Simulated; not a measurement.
Q: Hs, 108 electrons, occupied as [Rn] 5f14 6d6 7s2. All-electron calculation, Dirac Kohn-Sham, HCTH/407, spin-unpolarised, spherical densities, finite nucleus; open shells fill j = l - 1/2 first; Fermi nuclear charge, rms radius 5.97 fm (estimated from 0.836 A^(1/3) + 0.57 fm). Program: a radial shooting solver on a logarithmic mesh with Libxc functionals. Some entries of the table are withheld. Estimate them.

orbital,occ.,eigenvalue (hartree),<r> (bohr),<r^2> (bohr^2)
1s1/2,2,-6373.391,0.01053,0.0001603
2s1/2,2,-1272.727,0.04320,0.002290
2p1/2,2,(1),0.03387,0.001498
2p3/2,4,(2),0.04654,0.002646
3s1/2,2,-337.3795,0.1139,0.01503
3p1/2,2,-320.6106,0.1056,0.01319
3p3/2,4,-242.7973,0.1282,0.01916
3d3/2,4,-216.4125,0.1094,(3)
3d5/2,6,-202.4864,0.1157,(4)
4s1/2,2,-94.14720,0.2446,0.06777
4p1/2,2,-86.04440,0.2403,0.06600
4p3/2,4,-64.18169,0.2821,0.09045
4d3/2,4,-51.49050,0.2739,0.08642
4d5/2,6,-47.81832,0.2853,0.09352
4f5/2,6,-31.10010,0.2651,0.08125
4f7/2,8,-30.03522,0.2704,0.08440
5s1/2,2,(5),0.4878,0.2664
5p1/2,2,-19.78085,0.4975,0.2783
5p3/2,4,-13.70718,0.5818,0.3801
5d3/2,4,-8.52938,0.6214,0.4380
5d5/2,6,-7.65107,0.6479,0.4761
6s1/2,2,-3.81920,1.027,1.176
6p1/2,2,-2.62450,1.111,1.384
5f5/2,6,-1.66899,0.7901,0.7338
5f7/2,8,-1.50221,0.8107,0.7738
6p3/2,4,-1.49771,1.363,2.090
7s1/2,2,-0.27835,2.807,8.988
6d3/2,4,-0.22956,1.984,4.675
6d5/2,2,-0.15881,2.193,5.797

A: 
(1) 2p1/2 eigenvalue (hartree): -1238.133
(2) 2p3/2 eigenvalue (hartree): -913.6782
(3) 3d3/2 <r^2> (bohr^2): 0.01407
(4) 3d5/2 <r^2> (bohr^2): 0.01560
(5) 5s1/2 eigenvalue (hartree): -23.32399

Timing: the run behind this took 0.28 s of wall time on one thread (processor not recorded).
